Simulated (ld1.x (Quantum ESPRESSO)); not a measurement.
## barium: variants of one TM potential

Base potential:

barium, norm-conserving Troullier–Martins (Kleinman–Bylander form), made with ld1.x (Quantum ESPRESSO) 7.5 (BLYP, scalar-relativistic). Core [Kr] 4d10, reference 5s2 5p6 5d0 6s1.5 6p0.5. Waves: 5s (bound): rc 2.00 bohr; 5p (bound): rc 3.25 bohr; 5d (bound, empty): rc 2.90 bohr. Local part: all-electron potential smoothed inside 2.60 bohr (lloc = -1). Core correction: Bessel-smoothed model core inside 1.90 bohr.

Occupied shells without a wave of their own: 6p, 6s. They enter only through the test configuration that unscreens the potential, and ld1.x also counts them in the model core charge.

All-electron outer shells of the reference configuration (BLYP, scalar-relativistic, ld1.x):

```csv
shell,level (eV),outermost node (bohr),outermost maximum (bohr)
4p,-181.20,0.35,0.65
4d,-89.96,0.32,0.70
5s,-34.01,0.80,1.47
5p,-19.04,0.86,1.67
6s,-3.40,1.96,4.00
5d,-2.28,1.00,2.49
6p,-1.32,2.35,5.40
```

Cutoffs, loose and tight: the cutoffs (Ry, on a coarse ladder) from which the occupation-weighted sum of valence levels, in a spherical-Bessel basis at the reference potential, stays within 10 and 1 mRy of its value at 400 Ry. They do not see the model core or the augmentation charge, which bear on the density cutoff. Test errors are all-electron minus pseudo excitation energies from the reference, over the configurations 5s2 5p6 5d0 6s2 6p0; 5s2 5p6 5d0 6s1 6p0; 5s2 5p6 5d0 6s0 6p0; 5s2 5p6 5d1 6s0 6p0; 5s2 5p6 5d0 6s1.5 6p0; 5s2 5p6 5d1 6s1 6p0; 5s2 5p6 5d0 6s0 6p2. A dash means not determined; rows that change the core or the reference have their own tests.

With those shells counted twice in exchange and correlation these files are broken, and their errors move erratically; no question is asked of them.

| change | outcome | cutoff, loose | cutoff, tight | bound ghosts | largest test error (meV) |
| --- | --- | --- | --- | --- | --- |
| base | generated | 35 Ry | 55 Ry | none | +181 |
| local potential all-electron potential smoothed inside 1.34 bohr (lloc = -1) | failed: run_pseudo: Errors in PS-KS equation | – | – | – | – |
| local potential all-electron potential smoothed inside 1.50 bohr (lloc = -1) | failed: run_pseudo: Errors in PS-KS equation | – | – | – | – |
| local potential all-electron potential smoothed inside 1.88 bohr (lloc = -1) | failed: run_pseudo: Errors in PS-KS equation | – | – | – | – |
| local potential all-electron potential smoothed inside 2.10 bohr (lloc = -1) | generated | 35 Ry | 55 Ry | none | -796 |
| local potential all-electron potential smoothed inside 2.36 bohr (lloc = -1) | generated | 35 Ry | 55 Ry | none | -465 |
| local potential all-electron potential smoothed inside 2.70 bohr (lloc = -1) | generated, misses its reference levels by 0.19 eV | 35 Ry | 55 Ry | none | +258 |
| local potential all-electron potential smoothed inside 2.86 bohr (lloc = -1) | failed: run_pseudo: Errors in PS-KS equation | – | – | – | – |
| local potential all-electron potential smoothed inside 3.26 bohr (lloc = -1) | failed: run_pseudo: Errors in PS-KS equation | – | – | – | – |
| local potential all-electron potential smoothed inside 3.52 bohr (lloc = -1) | generated, misses its reference levels by 0.68 eV | 35 Ry | 55 Ry | none | -2481 |
| local potential all-electron potential smoothed inside 3.82 bohr (lloc = -1) | generated | 35 Ry | 55 Ry | none | -628 |

Reading the sweep of the rcloc (base included, trends over the rows without a ghost): The loose cutoff stays near 35 Ry. The median size of the test errors (rows with all tests solved) is not monotonic: lowest 34.7 meV at 2.6 bohr, highest 555.0 meV at 3.52 bohr. The generation fails at 1.34, 1.5, 1.88, 2.86, 3.26 bohr.

Run times: 11 timed runs behind this (5 unconverged or failed) lasted 0.42 to 2.7 s of wall time each (median 2 s), on one thread (processor not recorded).
